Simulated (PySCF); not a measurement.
# Dipole moment and polarisability of Ag(PF3)(CN)

Species: Ag(PF3)(CN), CAgF₃NP (singlet state).
Geometry (PBE0-D3(BJ)/def2-SVP, Å), atoms numbered from 1 in this order:
```xyz
7
CAgF3NP angstrom
Ag    -0.0126    0.0378   -0.9019
P     -0.0047   -0.0622    1.4283
F     -1.1064    0.7421    2.2102
F      1.2813    0.4590    2.1675
F     -0.1576   -1.4656    2.1201
C     -0.0024    0.1226   -2.9305
N      0.0024    0.1664   -4.0937
```

Level: CAM-B3LYP/def2-SVPD (PySCF), static field, nuclei fixed, core orbitals frozen in the response. The polarisability tensor in these axes (au):

```
x   51.88  0.00 -0.10
y    0.00 51.95 -1.64
z   -0.10 -1.64 91.21
```

Diagonalise the tensor; give its mean and Δα, where Δα² is half the sum of the squared differences of the eigenvalues.

Principal values 51.88, 51.89 and 91.28 au; mean 65.02 au = 9.63 Å³ = 10.72 × 10⁻⁴⁰ C²·m²/J; Δα = 39.40 au (61 % of the mean).

What is the dipole moment, and where does it point?

(-0.05, -0.33, 7.86) D, 7.87 D in size, pointing from the negative to the positive side. Measured along this direction, the outermost atoms are N7 at the negative end and F3, F5 and F4 at the positive end.

Find the Langevin capture rate constant for O2+ (31.990 u) meeting this molecule (220.877 u), k = 2.342 × 10⁻⁹ cm³/s × √(α in Å³ / reduced mass in u).

The reduced mass is 27.94 u, so k = 1.38 × 10⁻⁹ cm³/s. The formula leaves out the permanent dipole, which adds to the capture rate.

What depolarisation ratio follows for Rayleigh scattering of linearly polarised light, taking the static tensor?

ρ = 3Δα²/(45ᾱ² + 4Δα²) = 4656.4/(190225 + 6208.5) = 0.0237.

Form Σ f/ω² (atomic units) for the 10 lowest TDDFT singlets, given as eV and f, and set it beside the mean polarisability, which is this sum over all singlets: 5.48, 0.0613; 5.48, 0.0613; 5.68, 0.0000; 5.76, 0.0000; 5.76, 0.0000; 6.31, 0.1800; 6.89, 0.0210; 6.89, 0.0209; 7.05, 0.0000; 7.05, 0.0001.

They add up to 7.03 au, 10.8 % of the 65.02 au; the largest single term is 3.35 au, from the state at 6.31 eV. Terms in order: 1.51, 1.51, 0.00, 0.00, 0.00, 3.35, 0.33, 0.33, 0.00, 0.00 au. Higher excitations give the rest. The strengths listed sum to 0.345.

How large is μ²/3kT at 350 K beside α?

In Gaussian units μ²/3kT = 426.87 Å³ against 9.63 Å³, a ratio of 44.31; the Debye molar polarisation (4π/3)N_A(α + μ²/3kT) is 1101.1 cm³/mol, leaving out the vibrational part.

What would n − 1 = 2πNα be for an ideal gas of these molecules at 400 K and 1 atm, electronic part alone?

N = p/kT = 1.8347 × 10¹⁹ cm⁻³, so n − 1 = 2π × N × 9.63 × 10⁻²⁴ cm³ = 1111 × 10⁻⁶ at long wavelengths.

Geometry: PBE0-D3(BJ)/def2-SVP; no solvent, vibrations or thermal averaging. Atoms past krypton carry effective core potentials; spin–orbit coupling is left out.

Cost: the TDDFT CAM-B3LYP/def2-SVPD run behind this (7 atoms in its input) took 84 s on one thread (processor not recorded).
